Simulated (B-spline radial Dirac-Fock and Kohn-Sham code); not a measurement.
# Relativistic shifts of the levels of Db³⁺

System: Db³⁺ in the configuration [Rn] 5f14 6d2 (predicted ground configuration).

Both columns are ΔSCF binding energies of the configuration average from a radial finite-basis atomic code: non-relativistic Hartree-Fock with a point nucleus, and Dirac-Fock with a finite nucleus and the Coulomb interaction alone, averaged over the two j levels with weights 2j+1.

| shell | Hartree-Fock (eV) | Dirac-Fock (eV) | shift (eV) | shift (%) |
| --- | --- | --- | --- | --- |
| 1s | 132906.1 | 161945.6 | +29039.54 | +21.85 |
| 2s | 23855.7 | 32098.7 | +8243.07 | +34.55 |
| 2p | 23155.0 | 26039.9 | +2884.92 | +12.46 |
| 3s | 6361.1 | 8530.3 | +2169.17 | +34.10 |
| 3p | 6009.4 | 6852.5 | +843.12 | +14.03 |
| 3d | 5358.9 | 5330.8 | -28.06 | -0.52 |
| 4s | 1774.3 | 2400.9 | +626.56 | +35.31 |
| 4p | 1603.1 | 1841.4 | +238.28 | +14.86 |
| 4d | 1284.1 | 1275.0 | -9.04 | -0.70 |
| 4f | 836.1 | 771.8 | -64.30 | -7.69 |
| 5s | 440.1 | 611.0 | +170.81 | +38.81 |
| 5p | 366.7 | 425.6 | +58.92 | +16.07 |
| 5d | 234.6 | 227.9 | -6.71 | -2.86 |
| 5f | 70.52 | 56.64 | -13.89 | -19.69 |
| 6s | 88.85 | 122.7 | +33.81 | +38.06 |
| 6p | 64.67 | 73.46 | +8.79 | +13.59 |
| 6d | 33.40 | 31.46 | -1.95 | -5.83 |

Relativity binds 1s, 2s, 2p, 3s, 3p, 4s, 4p, 5s, 5p, 6s, 6p more strongly, among those listed most of all 5s in relative terms, and 3d, 4d, 4f, 5d, 5f, 6d more weakly, because the contracted s and p shells screen the nucleus better.

Values without a named source are computed, but for edge energies of neutral atoms, which are taken from tables.
